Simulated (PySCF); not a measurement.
## Diatomics of H with the sixth-period p block

PBE0 with triple-zeta basis sets in PySCF, for the lowest determinant that a PBE0 search found; no spin–orbit coupling. De refers to high-spin ground-configuration atoms. A positive dipole means M(−)H(+).

```csv
M,basis,state (unpaired electrons),Re (Å),ωe (cm⁻¹),De (eV),μ (D)
Tl,def2-TZVPP,singlet (closed shell),1.901,1384,2.50,-1.38
Pb,def2-TZVPP,doublet (π ↑),1.847,1611,2.44,-1.06
Bi,def2-TZVPP,triplet (π ↑↑),1.794,1810,2.38,-0.68
At,x2c-TZVPPall,singlet (closed shell),1.696,2189,3.09,0.14
```

The shortest bond is that of HAt (1.696 Å), the longest that of TlH (1.901 Å).

The rows differ in basis set, which adds steps of its own.

The state changes along the series, so neighbouring rows are not always alike in their bonding.

Spin–orbit coupling is left out, which matters for elements this heavy, above all for dissociation energies. States were picked by a PBE0 search and need not be the measured ground states.
